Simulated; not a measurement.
Cost and result for the atomization energy of C$_{2}$H$_{6}$SSi, SMILES `CC1[SiH2]S1` (10 atoms, 10 bonds).

Z-matrix (Å, degrees):
```
C
C 1 1.506
H 1 1.092 2 111.4
H 1 1.094 2 110.1 3 -120.0
H 1 1.093 2 111.3 3 120.3
Si 2 1.845 1 123.2 3 28.2
S 2 1.874 1 115.9 3 -51.7
H 2 1.088 1 114.1 3 179.1
H 6 1.480 2 118.3 1 -0.4
H 6 1.480 2 120.6 1 146.1
```

Total charge 0; spin multiplicity 1. All single points use the PBE0-D4/def2-TZVP geometry. Program: an electronic-structure code. All runs use 2 threads of an Arm Neoverse V1 on a shared host. Times are those of one run each, without the atoms' runs, and a repeat can differ threefold. Electronic energies, without spin–orbit coupling; frozen cores. CCSD(T)/CBS adds CCSD(T) − MP2 in def2-TZVPP to the MP2 limit, and its time is that of the two runs behind it. T1 = 0.012. B3LYP takes the VWN-RPA correlation (the form of Gaussian; ORCA's B3LYP/G).

CCSD(T)/CBS is a level of theory with its own doubt, some kJ/mol a heavy atom from the limit and from the frozen cores, so smaller differences don't rank the functionals.

```csv
level,functions,wall time,atomization (kcal/mol),difference from CCSD(T)/CBS,per bond
revPBE-D4/def2-TZVPP,230,3.1 s,849.4,-3.6,-0.4
BLYP-D4/def2-TZVPP,230,3.1 s,845.3,-7.7,-0.8
CCSD(T)/def2-SVP,94,3.6 s,802.7,-50.3,-5.0
CAM-B3LYP-D4/def2-TZVPP,230,5 s,851.8,-1.2,-0.1
B3LYP-D4/def2-TZVPP (with forces),230,7 s,850.5,-2.5,-0.3
r2SCAN-D4/def2-TZVPP (with forces),230,7.5 s,857.0,4.0,0.4
B2PLYP/def2-TZVPP,230,8 s,841.4,-11.6,-1.2
PBE-QIDH/def2-TZVPP,230,8 s,851.0,-2.0,-0.2
ωB97X-V/def2-TZVPP,230,12 s,857.3,4.3,0.4
B97M-V/def2-TZVPP,230,14 s,860.2,7.2,0.7
MP2/def2-QZVPP,434,28 s,853.4,0.4,0.0
CCSD(T)/def2-TZVPP,230,100 s,830.4,-22.6,-2.3
CCSD(T)/CBS(def2),–,2.2 min,853.0,0.0,0.0
```

Leaving LDA and LC-ωPBE aside and taking each functional with its dispersion term where it has one, the values, not all of them listed here, spread over 34.6 kcal/mol, from BHLYP-D4 to PBE-D4. LDA lies +107.5 kcal/mol from PBE without D4, its usual overbinding. The D4 term adds +8.7 kcal/mol with B3LYP and +4.5 kcal/mol with PBE0; it sums over pairs of atoms, weighted by their polarisabilities, and B3LYP, whose exchange is more repulsive, gets the larger term. From BLYP to BHLYP (50 % exact exchange), in def2-TZVPP and without D4, the atomization energy moves by −8.4 kcal/mol: exact exchange takes away binding that semilocal exchange gives to molecules.
